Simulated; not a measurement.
A structure relaxed at r2SCAN-D4/def2-SVP, charge 0, singlet:

```tsv
atom	x (Å)	y (Å)	z (Å)
In1	0.0304	-0.0915	-0.9920
Cl2	1.9575	-0.6671	-2.2122
Cl3	-1.8190	0.2172	-2.4127
C4	-0.0341	0.1172	1.1394
H5	-0.1957	-0.8803	1.5721
H6	-0.8632	0.7823	1.4145
H7	0.9241	0.5223	1.4910
```

Task: Give its formula, name or SMILES.

Result: InCl2Me (CH₃Cl₂In).

Task: Summarise the bond lengths by kind (pairs closer than 1.2 times the sum of covalent radii, bridged metal pairs left out).

Result: 2 × Cl–In 2.35 Å; 1 × C–In 2.14 Å; 3 × C–H 1.10 Å.

In the def2 sets In takes a core potential; there is no spin–orbit coupling.

Time and hardware: the r2SCAN-D4/def2-SVP relaxation behind this (7 atoms in its input) took 7.5 s of wall time on 4 threads of Arm Neoverse V2. The host was shared with other jobs. The program was a development build.
